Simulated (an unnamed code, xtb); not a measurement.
# Ranking isomers of C5H12OS

8 gas-phase structures of C5H12OS, from a drawn sample of its isomers (lower ones may exist). Each was relaxed with GFN2-xTB; where two conformers were screened, the lower at r2SCAN-D4/def2-SVP is listed:

A. `COCCCCS`, a singlet
B. `CO[C@H](C)CCS`, a singlet
C. `CCS[C@H](C)OC`, a singlet
D. `CS[C@H](C)CCO`, a singlet
E. `CSC[C@H](C)CO`, a singlet
F. `CC(C)(CO)CS`, a singlet
G. `COCC(C)(C)S`, a singlet
H. `CCO[C@H](C)SC`, a singlet

**Question.** Estimate their order in r2SCAN-D4/def2-SVP energy at these geometries, lowest first.

**Answer.** Calculated order at r2SCAN-D4/def2-SVP: F (0.0), D (3.0), E (5.8), H (6.2), G (7.2), C (8.9), B (10.0), A (10.8) kcal/mol. Less than 1 kcal/mol parts E and H; B and A, so the order within those pairs means little.

Energies above the lowest of each column, in kcal/mol; the last columns are at B3LYP/def2-SVP geometries and were run for some of them only (a dash: not run or not comparable):

```csv
structure,GFN2-xTB,HF/STO-3G,r2SCAN-D4/def2-SVP,B3LYP/def2-SVP,CCSD(T)/def2-SVP + ΔMP2/def2-TZVPP
F,0.0,9.8,0.0,0.0,0.0
D,4.4,7.1,3.0,1.1,3.3
E,5.4,7.2,5.8,3.5,3.9
H,1.8,0.0,6.2,2.8,8.5
G,1.5,6.9,7.2,5.5,8.8
C,3.1,2.9,8.9,5.8,–
B,3.5,5.4,10.0,–,–
A,4.8,7.6,10.8,–,–
```

CCSD(T)/def2-SVP + ΔMP2/def2-TZVPP puts F lowest of those it was run on; HF/STO-3G picks H. Some further structures that were screened fall inside this span and aren't listed. Flexible structures stand in one conformer each, not always the lowest. Frequencies (GFN2-xTB) were run for D, E, F, G, H alone. The ΔMP2 step shifts differences by up to 4.1 kcal/mol, which makes them less sure. ΔMP2 is the change of the MP2 energy from the smaller to the larger basis.

Over these structures GFN2-xTB departs from r2SCAN-D4/def2-SVP by 2.8 kcal/mol on average once a common shift is removed. The r2SCAN-D4/def2-SVP energy: about 2.5 s on a shared host (unnamed code).

Hardware for the timed runs behind this: 4 threads of Arm Neoverse V1. The machines were shared, and the unnamed code was a development build.
